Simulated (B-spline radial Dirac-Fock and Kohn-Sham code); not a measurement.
**How the binding energies of No²⁶⁺ add up**

System: the No²⁶⁺ ion, 1s2 2s2 2p6 3s2 3p6 3d10 4s2 4p6 4d10 4f14 5s2 5p6 5d8; nuclear rms radius 5.8989 fm (A = 259).

Input file task.json (cfg lists n, l and occupation; rrms is the nuclear radius in fm):

```json
{"items": [{
  "Z": 102,
  "q": 26,
  "cfg": [[1, 0, 2], [2, 0, 2], [2, 1, 6], [3, 0, 2], [3, 1, 6], [3, 2, 10], [4, 0, 2], [4, 1, 6], [4, 2, 10], [4, 3, 14], [5, 0, 2], [5, 1, 6], [5, 2, 8]],
  "A": 259,
  "rrms": 5.8989,
  "do": ["binding"]
}]}
```

Launch: `python xray_run.py task.json out`

Model: Dirac-Fock (average of configuration) total-energy differences with a finite nucleus, the Breit interaction including its frequency dependence, and self-energy and vacuum-polarisation corrections. Program: an atomic code on a B-spline grid. Electron correlation is not included. Energies are counted from the vacuum level. Subshells whose hole state is unreliable or did not converge are left out.

All terms are in eV, carry their sign (relaxation lowers the binding energy) and add up to the binding energy; ⟨r⟩ is the mean radius of the orbital in the initial state.

```csv
subshell,−ε (Koopmans),relaxation,Gaunt,retardation,QED,binding energy,⟨r⟩ (bohr)
K,151082.8,-102.92,-768.66,75.01,-372.11,149914.1,0.012
L1,30160.0,-56.36,-99.69,8.15,-66.11,29946.0,0.048
L2,29194.7,-63.12,-165.99,14.19,-8.98,28970.8,0.038
L3,22703.2,-54.51,-98.61,24.97,-9.43,22565.7,0.050
M1,8459.7,-27.60,-21.02,1.84,-15.44,8397.5,0.125
M2,8016.3,-29.48,-34.25,2.32,-2.58,7952.4,0.117
M3,6466.2,-24.96,-19.88,5.28,-2.67,6423.9,0.138
N1,2817.5,-9.02,-5.43,0.50,-4.29,2799.3,0.269
N2,2609.6,-9.32,-8.78,0.58,-0.62,2591.5,0.266
N3,2176.8,-7.29,-4.69,1.38,-0.68,2165.5,0.303
N6,1347.1,-8.40,-0.47,-0.06,0.30,1338.5,0.288
N7,1325.7,-8.10,0.04,-0.05,0.22,1317.8,0.293
O1,1152.0,-1.55,-1.60,0.15,-1.26,1147.7,0.533
O2,1059.0,-1.53,-2.46,0.16,-0.17,1055.0,0.543
O3,933.4,-1.11,-1.31,0.41,-0.19,931.2,0.606
"O4,5",779.5,-0.97,-0.57,0.09,0.06,778.1,0.652
```

For the deepest level, K (1s), the Breit terms make up -0.463 % of the binding energy, QED -0.248 % and orbital relaxation -0.069 %.

Spin-orbit splittings: 2p 6405.1 eV, 3p 1528.4 eV, 4p 426.0 eV, 4f 20.66 eV, 5p 123.8 eV.

Going to the tabulated ground configuration of the next ion removes an electron from O4,5 (5d), computed at 778.1 eV. NIST lists 768 ± 4 eV as the ionisation energy of this species (theoretical), -10.14 eV from the computed value. Where a p, d or f shell is open in either ion the computed value averages over both j values and all terms, while the table refers to the lowest levels; that difference holds spin-orbit splitting (largest in heavy or highly charged ions), term energies where several electrons share open shells, and correlation, and it can reach 10 % or more.
